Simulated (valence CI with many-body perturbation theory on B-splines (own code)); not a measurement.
## Ts83+: electric-dipole lines

Computed by valence CI with perturbative core correlation (CI+MBPT): six valence electrons over a frozen Dirac-Fock core [Ar] 3d10, radial functions for each j: 9 s, 9 p, 8 d, 6 f, 3 g, 1 h, with the one-electron correlation potential Σ1 (screened to all orders), the two-electron term Σ2, the three-electron term Σ3, Breit, model QED; selected single and double excitations, second order for the rest, scaled by the run's own slope (own B-spline code, finite nucleus).

No measured spectrum was set against this ion. As an estimate, large intervals hold to a few tenths of a per cent, small ones and those within an open d or f shell to about a per cent. Among the levels kept, up to 760 cm⁻¹ of a level comes from second order outside the variational space, and about a tenth of that is noise between levels of different J, which matters for small intervals. The start configuration was taken from a lighter ion of the sequence.

Lines 101 to 150 of 158 in falling wavelength, among levels below 98.734 Ry, chosen from the strongest by gf and those to the six lowest levels. Wavelengths and rates use the calculated energies. Electric multipoles are in the length gauge with retardation, E1 and E2 with the static RPA response of the core. Weak lines are less certain than strong ones. Lines between different terms over intervals too small for the method are left out, as are lines whose strength nearly cancels. The highest levels of a list are the least certain.

Levels are named by their leading jj configuration (3d3/2^4 stands for four electrons in 3d with j = 3/2), which in mixed levels can hold well under half, so a name can repeat and another be missing.

```csv
λ vac (Å),Upper,Lower,A (s⁻¹),log gf,Branch %
23.08,(4s^2 4p1/2^2 4d3/2 4d5/2) J=4,(4s^2 4p1/2^2 4p3/2 4d3/2) J=3,4.78e+11,-0.46,82.3
22.92,(4s^2 4p1/2^2 4p3/2 4d5/2) J=2,(4s^2 4p1/2^2 4p3/2^2) J=2,1.89e+12,-0.13,100.0
22.91,(4s^2 4p1/2^2 4d5/2^2) J=2,(4s^2 4p1/2^2 4p3/2 4d5/2) J=3,6.95e+11,-0.56,11.7
22.83,(4s^2 4p1/2^2 4d3/2 4d5/2) J=3,(4s^2 4p1/2^2 4p3/2 4d3/2) J=2,9.04e+11,-0.31,52.3
22.82,(4s^2 4p1/2^2 4d3/2 4d5/2) J=2,(4s^2 4p1/2^2 4p3/2 4d3/2) J=3,3.79e+10,-1.83,1.6
22.82,(4s^2 4p1/2^2 4d3/2 4d5/2) J=2,(4s^2 4p1/2^2 4p3/2 4d3/2) J=1,8.21e+11,-0.49,34.3
22.56,(4s^2 4p1/2^2 4d3/2 4d5/2) J=1,(4s^2 4p1/2^2 4p3/2 4d3/2) J=1,1.35e+12,-0.51,44.7
22.55,(4s^2 4p1/2^2 4p3/2 4d5/2) J=1,(4s^2 4p1/2^2 4p3/2^2) J=0,2.88e+12,-0.18,90.4
22.54,(4s^2 4p1/2^2 4d5/2^2) J=0,(4s^2 4p1/2^2 4p3/2 4d5/2) J=1,5.95e+12,-0.34,100.0
22.49,(4s^2 4p1/2^2 4d3/2 4d5/2) J=2,(4s^2 4p1/2^2 4p3/2 4d3/2) J=2,1.48e+12,-0.25,61.9
22.48,(4s^2 4p1/2^2 4d3/2 4d5/2) J=1,(4s^2 4p1/2^2 4p3/2 4d3/2) J=0,1.42e+12,-0.49,47.0
22.24,(4s^2 4p1/2^2 4d3/2 4d5/2) J=1,(4s^2 4p1/2^2 4p3/2 4d3/2) J=2,1.61e+11,-1.45,5.3
22.17,(4s^2 4p1/2^2 4p3/2 4d5/2) J=3,(4s^2 4p1/2^2 4p3/2^2) J=2,5.03e+12,0.41,100.0
22.16,(4s^2 4p1/2^2 4d5/2^2) J=2,(4s^2 4p1/2^2 4p3/2 4d5/2) J=2,3.52e+12,0.11,59.0
22.07,(4s^2 4p1/2^2 4p3/2 4f5/2) J=3,(4s^2 4p1/2^2 4p3/2 4d3/2) J=3,1.04e+11,-1.28,3.0
22.04,(4s^2 4p1/2^2 4d3/2 4f5/2) J=2,(4s^2 4p1/2^2 4d3/2^2) J=2,1.41e+12,-0.29,91.7
21.97,(4s^2 4p1/2^2 4d5/2^2) J=4,(4s^2 4p1/2^2 4p3/2 4d5/2) J=4,1.38e+12,-0.05,22.5
21.87,(4s^2 4p1/2^2 4p3/2 4d5/2) J=1,(4s^2 4p1/2^2 4p3/2^2) J=2,3.07e+11,-1.18,9.6
21.85,(4s^2 4p1/2^2 4p3/2 4f5/2) J=2,(4s^2 4p1/2^2 4p3/2 4d3/2) J=3,9.26e+10,-1.48,3.3
21.85,(4s^2 4p1/2^2 4p3/2 4f5/2) J=2,(4s^2 4p1/2^2 4p3/2 4d3/2) J=1,2.37e+12,-0.07,85.8
21.78,(4s^2 4p1/2^2 4d3/2 4f5/2) J=1,(4s^2 4p1/2^2 4d3/2^2) J=0,2.17e+12,-0.33,84.0
21.76,(4s^2 4p1/2^2 4p3/2 4f5/2) J=3,(4s^2 4p1/2^2 4p3/2 4d3/2) J=2,3.30e+12,0.21,96.1
21.74,(4s^2 4p1/2^2 4p3/2 4f5/2) J=1,(4s^2 4p1/2^2 4p3/2 4d3/2) J=1,9.45e+11,-0.70,42.4
21.66,(4s^2 4p1/2^2 4p3/2 4f5/2) J=1,(4s^2 4p1/2^2 4p3/2 4d3/2) J=0,1.14e+12,-0.62,51.1
21.55,(4s^2 4p1/2^2 4p3/2 4f5/2) J=2,(4s^2 4p1/2^2 4p3/2 4d3/2) J=2,2.51e+11,-1.06,9.1
21.51,(4s^2 4p1/2^2 4d3/2 4f5/2) J=3,(4s^2 4p1/2^2 4d3/2^2) J=2,3.68e+12,0.25,96.5
21.44,(4s^2 4p1/2^2 4p3/2 4f5/2) J=1,(4s^2 4p1/2^2 4p3/2 4d3/2) J=2,1.18e+11,-1.61,5.3
21.37,(4s^2 4p1/2^2 4p3/2 4f5/2) J=4,(4s^2 4p1/2^2 4p3/2 4d3/2) J=3,5.12e+12,0.50,100.0
21.10,(4s^2 4p1/2^2 4d3/2 4f5/2) J=1,(4s^2 4p1/2^2 4d3/2^2) J=2,2.63e+11,-1.28,10.2
19.55,(4s^2 4p1/2^2 4p3/2 4f7/2) J=3,(4s^2 4p1/2^2 4p3/2 4d3/2) J=3,2.28e+09,-3.04,0.2
19.48,(4s^2 4p1/2^2 4p3/2 4f7/2) J=4,(4s^2 4p1/2^2 4p3/2 4d3/2) J=3,1.86e+11,-1.02,20.3
19.30,(4s^2 4p1/2^2 4d3/2 4f7/2) J=3,(4s^2 4p1/2^2 4d3/2^2) J=2,7.78e+09,-2.52,0.8
19.30,(4s^2 4p1/2^2 4p3/2 4f7/2) J=3,(4s^2 4p1/2^2 4p3/2 4d3/2) J=2,1.07e+10,-2.38,1.1
19.09,(4s^2 4p1/2^2 4p3/2 4f7/2) J=2,(4s^2 4p1/2^2 4p3/2 4d3/2) J=3,3.05e+09,-3.08,0.3
19.09,(4s^2 4p1/2^2 4p3/2 4f7/2) J=2,(4s^2 4p1/2^2 4p3/2 4d3/2) J=1,9.10e+09,-2.60,1.0
19.08,(4s^2 4p1/2^2 4d3/2 4f7/2) J=2,(4s^2 4p1/2^2 4d3/2^2) J=2,3.36e+08,-4.04,0.0
18.86,(4s^2 4p1/2^2 4p3/2 4f7/2) J=2,(4s^2 4p1/2^2 4p3/2 4d3/2) J=2,3.35e+09,-3.05,0.4
18.69,(4s^2 4p1/2 4p3/2^3) J=1,(4s^2 4p1/2^2 4p3/2 4d5/2) J=1,2.76e+08,-4.36,0.9
18.49,(4s^2 4p1/2 4p3/2^3) J=2,(4s^2 4p1/2^2 4p3/2 4d5/2) J=1,7.18e+08,-3.74,1.3
18.28,(4s^2 4p1/2 4p3/2^3) J=2,(4s^2 4p1/2^2 4p3/2 4d5/2) J=3,3.77e+08,-4.03,0.7
17.80,(4s^2 4p1/2 4p3/2^3) J=2,(4s^2 4p1/2^2 4p3/2 4d5/2) J=2,1.86e+09,-3.36,3.3
16.15,(4s^2 4p1/2^2 4d5/2^2) J=4,(4s^2 4p1/2^2 4p3/2 4d3/2) J=3,1.69e+08,-4.23,0.0
16.05,(4s^2 4p1/2^2 4d5/2^2) J=2,(4s^2 4p1/2^2 4p3/2 4d3/2) J=3,3.36e+09,-3.19,0.1
16.04,(4s^2 4p1/2^2 4d5/2^2) J=2,(4s^2 4p1/2^2 4p3/2 4d3/2) J=1,6.92e+08,-3.87,0.0
15.88,(4s^2 4p1/2^2 4d5/2^2) J=2,(4s^2 4p1/2^2 4p3/2 4d3/2) J=2,1.40e+09,-3.58,0.0
15.71,(4s^2 4p1/2^2 4d5/2^2) J=0,(4s^2 4p1/2^2 4p3/2 4d3/2) J=1,1.43e+09,-4.28,0.0
13.73,(4s^2 4p1/2 4p3/2^3) J=1,(4s^2 4p1/2^2 4p3/2 4d3/2) J=1,4.21e+09,-3.45,14.2
13.70,(4s^2 4p1/2 4p3/2^3) J=1,(4s^2 4p1/2^2 4p3/2 4d3/2) J=0,4.39e+09,-3.43,14.8
13.63,(4s^2 4p1/2 4p3/2^3) J=2,(4s^2 4p1/2^2 4p3/2 4d3/2) J=3,7.67e+08,-3.97,1.4
13.62,(4s^2 4p1/2 4p3/2^3) J=2,(4s^2 4p1/2^2 4p3/2 4d3/2) J=1,2.43e+10,-2.47,43.0
```

Task: How does gf follow from A for the line at 18.49 Å?

Result: gf = 1.4992 × (2J+1)_upper × A / σ², with σ = 5408958 cm⁻¹ and 2J+1 = 5: gf = 0.000184.

The run behind this took 15 min of wall time on one thread of Intel Xeon at 2.3 GHz. The host was shared with other jobs, which can slow a run.
